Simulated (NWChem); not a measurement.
|  | SMILES | formula | geometry optimised at |
|---|---|---|---|
| A | C[O][TiH3] | CH6OTi | PBE0/def2-SVP |
| B | [O]([GeH3])C | CH6GeO | PBE0/def2-SVP |
| C | [Br][HfH3] | HfH3Br | PBE0/def2-SVP |
| D | [SiH3]Br | SiH3Br | PBE0/def2-SVP |

### Question
Rank by lowest singlet excitation energy, lowest first, as NWChem gives it at PBE/def2-SVPD, TDA; def2 core potentials past Kr.

### Answer
A (3.42 eV), C (4.03 eV), B (5.63 eV), D (5.99 eV)
